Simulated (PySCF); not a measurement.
33S chemical shifts

A single conformation, no solvent, relativity neglected, equivalent nuclei averaged. Shielding tensors at PBE0/pcSseg-1 (GIAO); coordinates at the GFN2-xTB level; PySCF.

Shieldings were converted by a linear fit to measured shifts: 33S: δ = 158.28 − 0.937σ (rms 33.3 ppm, 20 shifts vs sulfate, solution or neat liquid). Occasional misses reach two or three times the rms, and more in compound classes unlike the fitted ones.

**Question.** Give the 33S shifts of `CP1(=S)CC=CC1`, `CCO[C@@H]1[C@@H](C)[Si@@H]1SC`, `C=C[C@@H]1CC[P@H]1=S`.

**Answer.** 
| compound | environment | δ (ppm) |
| --- | --- | --- |
| CP1(=S)CC=CC1 | sulfur bonded to P | -526 |
| CCO[C@@H]1[C@@H](C)[Si@@H]1SC | sulfur bonded to C, Si | -537 |
| C=C[C@@H]1CC[P@H]1=S | sulfur bonded to P | -484 |

**Question.** Order these by 33S shift, lowest first.
A. C=C(/C=N\C)SC
B. CO[C@@H]1[C@@H](C)[Si@H]1CSC
C. CC1=CCC[P@@H]1=S
D. C=C[Si@@H](S)OC(C)(C)C
E. C=CP(C)(=S)C=C
F. NC(=S)CC1CC1

**Answer.** E (-615 ppm, sulfur bonded to P), C (-558 ppm, sulfur bonded to P), D (-513 ppm, sulfur bonded to Si, H), B (-380 ppm, sulfide sulfur), A (-291 ppm, sulfide sulfur), F (13 ppm, thione sulfur).

Cost: 9 timed runs behind this (PBE0/pcSseg-1 NMR shielding; inputs of 16 to 23 atoms) needed 20 s to 3.2 min of wall time each (median 32 s), on one thread of various AMD EPYC, Arm Neoverse and Intel Xeon processors (where recorded). Some hosts were shared with other jobs.
